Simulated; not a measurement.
Cu(C2H4)(SiH3) (C₂H₇CuSi). Total charge 0; triplet. Geometry PBE0-D4/def2-SVP, that of the neutral singlet; atoms count from 1.

```xyz
11

Cu   -0.032    0.045    0.104
C    -0.027   -0.468   -1.966
C     1.092   -0.979   -1.391
H    -0.938   -1.066   -2.074
H    -0.020    0.508   -2.463
H     2.042   -0.434   -1.404
H     1.124   -2.008   -1.015
Si   -0.674    0.921    2.142
H    -2.020    1.602    2.115
H     0.254    1.970    2.699
H    -0.801   -0.092    3.252
```

At PBE0-D4/def2-TZVP a singlet of charge 0 lies 2.97 eV below the triplet at the same geometry.

Q: Estimate the Mulliken populations from the PBE0/def2-TZVP orbitals of the program.

A: 
```csv
atom,charge (e),spin (α − β),d electrons
Cu1,0.07,0.65,9.72
C2,-0.41,0.42,–
C3,-0.40,0.42,–
H4,0.14,-0.02,–
H5,0.14,-0.02,–
H6,0.14,-0.02,–
H7,0.14,-0.02,–
Si8,0.16,0.48,–
H9,0.00,0.04,–
H10,0.00,0.02,–
H11,0.00,0.03,–
```
Mulliken values and Mayer orders depend strongly on the basis.

Q: Where does the spin sit?

A: Summed by element: Cu 0.65, C 0.84, H 0.02, Si 0.48, of 2 unpaired in all. Largest on single atoms: Cu1 0.65, Si8 0.48, C3 0.42.

Q: And the Mayer bond orders between bonded heavy atoms (over 0.3)?

A: Cu1–C2 0.53 (2.13 Å); Cu1–C3 0.53 (2.13 Å); Cu1–Si8 0.84 (2.31 Å); C2–C3 1.19 (1.36 Å).
